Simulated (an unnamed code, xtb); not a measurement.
Two structures of CH4ClFO3W

Structure X: a singlet given by its coordinates. Structure Y: a singlet given by its coordinates. Both are isolated molecules in the gas phase, relaxed with PBE0-D4/def2-SVP.

X (Å):

```xyz
11

C     0.3702   -1.9326   -0.1402
Cl    1.3611    0.6570    1.9244
F     0.2854    2.8132    0.4095
O    -0.3571   -0.7718    0.0986
O    -1.8343    1.2693    1.1850
O    -0.5469    1.3371   -1.4633
W    -0.3614    1.0445    0.3992
H     1.2276   -1.9656    0.5556
H     0.7458   -1.9422   -1.1763
H    -0.2725   -2.8098    0.0252
H    -0.5525    2.2439   -1.7971
```

Close contacts (Å): C1–O4 1.39, Cl2–W7 2.33, F3–W7 1.88, O4–W7 1.84, O5–W7 1.68, O6–W7 1.89, C1–H8 1.10, C1–H9 1.10, C1–H10 1.10, O6–H11 0.97, W7–H11 2.51.

Y (Å):

```xyz
11

C    -0.1282   -1.9958    0.1809
Cl    2.4047    1.1094   -0.7344
F    -1.4893    0.5667   -0.1725
O     0.4446   -0.7752    0.5273
O     0.4715    1.6623    1.7899
O    -0.1933    2.5942   -0.7187
W     0.3136    1.0532    0.2295
H    -0.1122   -2.6666    1.0529
H     0.4385   -2.4611   -0.6422
H    -1.1714   -1.8372   -0.1413
H    -0.9131    2.6932   -1.3509
```

Close contacts (Å): C1–O4 1.39, C1–W7 3.08, Cl2–W7 2.30, F3–W7 1.91, O4–W7 1.86, O5–W7 1.68, O6–W7 1.88, C1–H8 1.10, C1–H9 1.10, C1–H10 1.10, O6–H11 0.96, W7–H11 2.59.

Estimate E(Y) − E(X) at the level CCSD(T)/def2-SVP + ΔMP2/def2-TZVPP.

Calculated at CCSD(T)/def2-SVP + ΔMP2/def2-TZVPP: E(Y) − E(X) = +9.8 kJ/mol, so structure X lies lower.

The same difference at several levels:

```
                             level          geometry  E(Y) − E(X) (kJ/mol)  departure from the last row (kJ/mol)  job, with rough time for the two
                  PBE0-D4/def2-SVP  PBE0-D4/def2-SVP                    +6.3                                  −3.5             optimisation, 3.6 min
                       HF/def2-SVP  PBE0-D4/def2-SVP                   +11.1                                  +1.3           part of the CCSD(T) run
                      MP2/def2-SVP  PBE0-D4/def2-SVP                    +6.4                                  −3.4           part of the CCSD(T) run
                  CCSD(T)/def2-SVP  PBE0-D4/def2-SVP                    +7.4                                  −2.4                      single point
CCSD(T)/def2-SVP + ΔMP2/def2-TZVPP  PBE0-D4/def2-SVP                    +9.8                                                   single point, 3.7 min
```

None of the levels shown reverses the order. The largest departure from CCSD(T)/def2-SVP + ΔMP2/def2-TZVPP is that of PBE0-D4/def2-SVP, 3.5 kJ/mol. Levels run at GFN2-xTB geometries aren't shown. The last row adds to CCSD(T) the change of the MP2 difference between the two basis sets, here +2.4 kJ/mol.

With thermal terms from frequencies at re-optimised GFN2-xTB minima (ideal gas, soft modes damped towards free rotors, one conformer each, 298.15 K, 1 atm): the zero-point term adds −0.2 kJ/mol; ΔH is +9.2 and ΔG +10.3 kJ/mol.

The T1 diagnostic of structures X and Y is large, so the coupled-cluster value is less sure. The correlated steps freeze 10 core orbitals. Atoms past krypton carry core potentials in the def2 sets and no spin–orbit term is included. Programs: unnamed code, xtb 6.7.1; the last row on 2 threads of Arm Neoverse V2 on a shared host.
